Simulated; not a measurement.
Reactions of CH₅IOSi, SMILES `C[SiH](O)I`.

Computed with an electronic-structure code on PBE0-D4/def2-TZVP structures; ΔE is electronic, products minus reactants. CCSD(T)/CBS adds triple-zeta CCSD(T) − MP2 to the extrapolated MP2 energy (def2 sets, frozen cores). This one scheme is used for every species, atoms too. No spin–orbit coupling; open shells (•) take unrestricted orbitals. Spin–orbit coupling would lower the free atoms: strongly for I. def2 core potentials past Kr. For I outer-core shells are correlated without core-valence functions, so the limit isn't a true one: a few kJ/mol of doubt a bond, and 10 to 20 or more in all where bonds break to atoms. Each species was taken in one conformer, which may not be the lowest.

| reaction | HF/CBS(def2) (kJ/mol) | CCSD(T)/CBS(def2) (kJ/mol) |
| --- | --- | --- |
| `C[SiH](O)I` + `O[SiH2]O` → `C[SiH](O)O[SiH2]O` + HI | -49 | -34 |
| `C[SiH](O)I` → `[CH2]` (triplet) + `O[SiH2]I` | 336 | 490 |
| `C[SiH](O)I` + `BC` → `CB[SiH](O)I` + CH₄ | 30 | 11 |
| `C[SiH](O)I` + `O[SiH2][SiH2]O` → `CO[SiH2][SiH2]O` + `O[SiH2]I` | 88 | 112 |
| `C[SiH](O)I` + CH₃NH₂ → `CN[SiH](C)O` + HI | 28 | 31 |
| `C[SiH](O)I` + CH₄ → `C[SiH](C)I` + H₂O | 115 | 96 |
| `C[SiH](O)I` + H–F → `C[SiH](O)F` + HI | -84 | -56 |
| `C[SiH](O)I` → `[OH]`• + `C[SiH]I`• | 405 | 550 |
| `C[SiH](O)I` + `CF` → `C[SiH](I)CF` + H₂O | 135 | 110 |
| `C[SiH](O)I` → I• + `C[SiH]O`• | 258 | 380 |

Largest T1 diagnostic: 0.013, for `C[SiH]O`•.

Wall times of runs on species here (2 to 14 atoms): PBE0-D4/def2-TZVP relaxation (22 runs), 0.76 s to 2.1 min each on 2 to 4 threads, plus one NVIDIA H100 GPU for 3 of the runs; PBE0-D4/def2-TZVP vibrational analysis (17 runs), 0.8 s to 3.7 min each on 2 to 4 threads. They ran on various AMD EPYC and Arm Neoverse processors (where recorded). Some hosts and some GPUs were shared with other jobs. The program was a development build.
